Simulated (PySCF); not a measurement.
SiHF₂Cl, SMILES Cl[SiH](F)F. Atoms are numbered in the order given.

```xyz
5

Si    -0.4217    -0.3654     0.0000
F     -1.1043     0.2947     1.2957
F     -1.1043     0.2947    -1.2957
Cl     1.5544     0.0957     0.0000
H     -0.6444    -1.8159     0.0000
```
Charge 0, spin multiplicity 1.

Geometry: ωB97X-D3(BJ)/def2-SVP.

All values below come from PySCF with ωB97X/def2-TZVPD.

Mulliken values depend strongly on the basis, most of all with diffuse functions as here. Atomic charges (e):

| atom | IAO | meta-Löwdin | Mulliken |
|---|---|---|---|
| Si1 | 1.51 | 1.38 | 0.76 |
| F2 | -0.53 | -0.50 | -0.25 |
| F3 | -0.53 | -0.50 | -0.25 |
| Cl4 | -0.30 | -0.27 | -0.21 |
| H5 | -0.16 | -0.12 | -0.05 |
